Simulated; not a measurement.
Cost and result up the ladder for RhCl tetraazaporphyrin (C₁₆H₈ClN₈Rh) (34 atoms). Charge 0, multiplicity 1. Geometry: PBE-D4/def2-SVP.

Cartesian coordinates in Å:
```
C -4.113 -0.786 -0.617
C -3.753 -1.956 -0.002
C -2.322 -1.879 0.275
N -1.622 -2.835 0.883
C -0.315 -2.763 1.123
C 0.460 -3.812 1.779
C 1.755 -3.373 1.859
C 1.801 -2.045 1.254
N 2.900 -1.299 1.163
C 2.937 -0.093 0.601
C 4.141 0.727 0.488
C 3.781 1.897 -0.126
C 2.350 1.820 -0.403
N 1.644 2.788 -0.983
C 0.341 2.708 -1.243
C -0.437 3.763 -1.886
C -1.732 3.323 -1.967
C -1.775 1.989 -1.375
N -2.878 1.252 -1.265
C -2.909 0.033 -0.731
N -1.848 -0.674 -0.203
N -0.500 1.648 -0.972
N 1.886 0.594 0.029
N 0.537 -1.726 0.802
H -5.095 -0.468 -0.984
H -4.371 -2.823 0.254
H 0.027 -4.760 2.117
H 2.634 -3.875 2.278
H 5.125 0.404 0.845
H 4.401 2.760 -0.393
H -0.003 4.710 -2.226
H -2.610 3.824 -2.389
Rh 0.001 -0.002 -0.005
Cl -0.441 0.929 2.020
```

The program on 2 threads of AMD EPYC 7R13 on a shared host and a share (18 GiB) of an NVIDIA H100 80GB HBM3. Times are rough, and most runs start from the orbitals of an earlier one. No level here is sound enough to serve as a yardstick. Binding counts from free atoms at the same level (C triplet, N quartet, H doublet, Rh quartet, Cl doublet; other spins of the atoms weren't run), without zero-point energy or a counterpoise term.

In the def2 sets Rh takes a core potential; there is no spin–orbit coupling. Single mean-field runs in def2-SVP, def2-TZVP are fitted with def2-universal-jkfit.

Run but left out: HF/STO-3G, BHLYP-D4/def2-TZVP (restricted singlet, unstable in another Hartree–Fock run and untested here); MP2/def2-SVP (restricted singlet, unstable towards broken spin symmetry).

```json
{"level": "B97M-V/def2-TZVP", "functions": "869", "binding energy per atom (eV)": "5.33", "remarks": "restricted SCF unstable in HF"}
{"level": "PBE-D4/def2-TZVP (with forces)", "functions": "869", "binding energy per atom (eV)": "5.66", "remarks": "restricted SCF unstable in HF"}
{"level": "r2SCANh-D4/def2-TZVP", "functions": "869", "binding energy per atom (eV)": "5.29", "remarks": "restricted SCF unstable in HF"}
{"level": "r2SCAN-D4/def2-TZVP", "functions": "869", "binding energy per atom (eV)": "5.36", "remarks": "restricted SCF unstable in HF"}
{"level": "PBE0-D4/def2-SVP", "functions": "425", "binding energy per atom (eV)": "5.53", "remarks": "restricted SCF unstable in HF"}
{"level": "PBE-D4/def2-SVP", "functions": "425", "binding energy per atom (eV)": "5.77", "remarks": "–"}
{"level": "PBE0-D4/def2-TZVP (with forces)", "functions": "869", "binding energy per atom (eV)": "5.43", "remarks": "restricted SCF unstable in HF"}
```

(1) Estimate how long each takes.

Answers

(1) PBE0-D4/def2-SVP 11 s; PBE-D4/def2-SVP 11 s; r2SCANh-D4/def2-TZVP 12 s; r2SCAN-D4/def2-TZVP 17 s; PBE-D4/def2-TZVP (with forces) 18 s; B97M-V/def2-TZVP 18 s; PBE0-D4/def2-TZVP (with forces) 20 s. On shared hardware such times vary by a factor of up to 3.
